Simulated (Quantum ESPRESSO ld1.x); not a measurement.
Eu I, configuration [Xe] 4f7 6s2. Calculated with ld1.x of Quantum ESPRESSO 7.5: Dirac Kohn-Sham, BLYP, spin-unpolarised, spherical densities, point nucleus; open shells are shared between the two j in proportion to 2j + 1.

Normalised radial functions P(r) = r R(r) (large component), r in bohr:

r,5s1/2,6s1/2
0.004378,0.1196,0.0347
0.005981,0.1394,0.0404
0.008171,0.1538,0.0446
0.01107,0.1556,0.0451
0.01513,0.1348,0.0391
0.02067,0.0803,0.0233
0.02824,-0.0130,-0.0038
0.03858,-0.1321,-0.0383
0.05228,-0.2298,-0.0666
0.07142,-0.2358,-0.0683
0.09757,-0.0812,-0.0233
0.1333,0.1914,0.0558
0.1807,0.3627,0.1049
0.2468,0.1885,0.0529
0.3372,-0.2824,-0.0841
0.4606,-0.5365,-0.1523
0.6243,-0.1622,-0.0323
0.8529,0.5778,0.1805
1.165,0.9966,0.2423
1.592,0.8354,0.0456
2.157,0.4297,-0.2699
2.947,0.1312,-0.5053
4.026,0.0221,-0.5302
5.501,0.0017,-0.3760
7.455,0.0001,-0.1828
10.18,0.0000,-0.0549
13.91,0.0000,-0.0093

5s1/2: eigenvalue -44.357 eV, 4 radial nodes at r = 0.0272, 0.108, 0.282, 0.671 bohr, <r> = 1.38 bohr, 90 % of the charge inside 2.00 bohr. 6s1/2: eigenvalue -3.494 eV, 5 radial nodes at r = 0.0272, 0.108, 0.281, 0.655, 1.67 bohr, <r> = 4.25 bohr, 90 % of the charge inside 6.32 bohr.

Time and hardware: the calculation behind this took 1.1 s (wall time) on one thread (processor not recorded).
